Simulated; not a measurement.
Am XXXVI, 60 electrons, occupied as [Kr] 4d9 4f14 5f1 (not the ground configuration).

Calculated with a radial shooting solver on a logarithmic mesh with Libxc functionals: Dirac Kohn-Sham, RPBE, spin-unpolarised, spherical densities, finite nucleus; open shells are shared between the two j in proportion to 2j + 1; Fermi nuclear charge, rms radius 5.9048 fm.

Energy parts (eV):
| part | energy |
|---|---|
| total | -812581.45 |
| kinetic | 1014312.71 |
| electron-nucleus | -2043339.04 |
| Hartree | 229050.60 |
| exchange-correlation | -12605.71 |

Orbitals (lengths in bohr, moments of r in powers of bohr):
| orbital | occ. | eigenvalue (eV) | <1/r> | <r^4> |
|---|---|---|---|---|
| 1s1/2 | 2 | -126268.9 | 129.8 | 1.652e-07 |
| 2s1/2 | 2 | -24812.79 | 33.09 | 0.00002198 |
| 2p1/2 | 2 | -24026.60 | 33.09 | 0.00001241 |
| 2p3/2 | 4 | -19526.60 | 23.67 | 0.00002474 |
| 3s1/2 | 2 | -7154.076 | 12.03 | 0.0007746 |
| 3p1/2 | 2 | -6790.240 | 11.95 | 0.0006504 |
| 3p3/2 | 4 | -5739.516 | 9.447 | 0.001072 |
| 3d3/2 | 4 | -5161.505 | 9.354 | 0.0006694 |
| 3d5/2 | 6 | -4951.301 | 8.866 | 0.0007709 |
| 4s1/2 | 2 | -2640.397 | 5.227 | 0.01468 |
| 4p1/2 | 2 | -2472.776 | 5.127 | 0.01464 |
| 4p3/2 | 4 | -2184.942 | 4.281 | 0.02233 |
| 4d3/2 | 3.6 | -1917.538 | 4.121 | 0.02202 |
| 4d5/2 | 5.4 | -1863.750 | 3.954 | 0.02458 |
| 4f5/2 | 6 | -1513.468 | 3.731 | 0.02153 |
| 4f7/2 | 8 | -1498.417 | 3.669 | 0.02260 |
| 5s1/2 | 0 | -1308.084 | 2.629 | 0.1723 |
| 5p1/2 | 0 | -1234.114 | 2.556 | 0.1860 |
| 5p3/2 | 0 | -1136.652 | 2.254 | 0.2566 |
| 5d3/2 | 0 | -1020.074 | 2.139 | 0.2963 |
| 5d5/2 | 0 | -1001.585 | 2.081 | 0.3201 |
| 5f5/2 | 0.428571 | -858.9086 | 1.923 | 0.3843 |
| 5f7/2 | 0.571429 | -853.7731 | 1.904 | 0.3955 |
| 6f5/2 | 0 | -568.2374 | 1.253 | 2.549 |
| 6f7/2 | 0 | -565.4998 | 1.244 | 2.603 |

The highest occupied level is 5f7/2 at -853.77 eV. The configuration is held as typed, so some empty levels lie below it. Summed over all electrons, <r^2> = 4.594 bohr^2, which gives a Langevin (diamagnetic) susceptibility term of -3.64 x 10^-6 cm^3/mol. The density falls to 0.001 e/bohr^3 at r = 1.41 bohr. The electron density at the nucleus is 7.869e+06 e/bohr^3.

Run time: the run behind this took 0.14 s on one thread of Arm Neoverse V2. The host was shared, so the time is rough.
